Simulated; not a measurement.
**Reading a saddle point**

A first-order saddle point of CH11N3Si, closed shell, PBE0-D4/def2-TZVP, with one imaginary mode of 1241i cm⁻¹:

Si1  (-0.468, 0.522, -0.528)
N2  (0.353, -1.171, -1.237)
H3  (-1.787, -0.191, -0.540)
H4  (-0.901, 1.766, 0.254)
N5  (0.287, 1.434, -1.772)
H6  (0.660, -1.080, 0.073)
N7  (0.501, -0.197, 0.929)
C8  (-0.243, -0.423, 2.159)
H9  (-0.302, -1.866, -1.569)
H10  (1.151, -1.153, -1.859)
H11  (0.595, 1.044, -2.646)
H12  (0.163, 2.432, -1.801)
H13  (1.338, 0.350, 1.104)
H14  (-0.717, 0.499, 2.512)
H15  (-1.032, -1.153, 1.972)
H16  (0.403, -0.813, 2.949)
(Å)

Basis: def2-TZVPP and def2-QZVPP; cores frozen in the correlated methods. Extrapolation: Hartree–Fock as exp(−7.88 √X), correlation as X^−2.97.

(1) Which contacts change along the imaginary mode, and what lies on either side? (Judge from chemistry; the calculation decides.)

(2) Which side is lower, and how far does the saddle lie above each? (An estimate is asked for; the value comes from the calculation.)

No T1 diagnostic of these runs exceeds 0.010.

Answers

(1) By the calculation: The step is SiN₂H₆ ([NH2][SiH2][NH2]) + CH₅N ([CH3][NH2]) → CH₈N₂Si ([CH3][NH][SiH2][NH2]) + NH₃, with the molecules in contact on both sides. Shortening one way: Si1–N7, N2–H6; lengthening the same way: Si1–N2, H6–N7.
```json
{"pair": "Si1–N7", "one side (Å)": "4.07", "saddle (Å)": "1.89", "other side (Å)": "1.73"}
{"pair": "N2–H6", "one side (Å)": "3.71", "saddle (Å)": "1.35", "other side (Å)": "1.02"}
{"pair": "Si1–N2", "one side (Å)": "1.70", "saddle (Å)": "2.01", "other side (Å)": "3.61"}
{"pair": "H6–N7", "one side (Å)": "1.01", "saddle (Å)": "1.24", "other side (Å)": "2.38"}
```

(2) By the calculation: The side with Si1–N7, N2–H6 short is lower by 0.76 kcal/mol; the saddle lies 30.31 kcal/mol above it and 29.55 kcal/mol above the other (CCSD(T) at an estimated basis limit (MP2 extrapolated from triple and quadruple zeta, plus CCSD(T) − MP2 in triple zeta); electronic energies).

Labels in which every atom is bracketed show which atoms are joined, not bond orders.

For scale, one of the runs: CCSD(T)/def2-TZVPP, 320 basis functions, launched by `dft run in.yaml --threads 8 --pin off --events-out ev --progress --plain --max-ram 19148MiB`. Hardware: 8 CPU threads of an Arm Neoverse V2, shared host. Wall time 4.5 min; peak host memory 13 GiB.
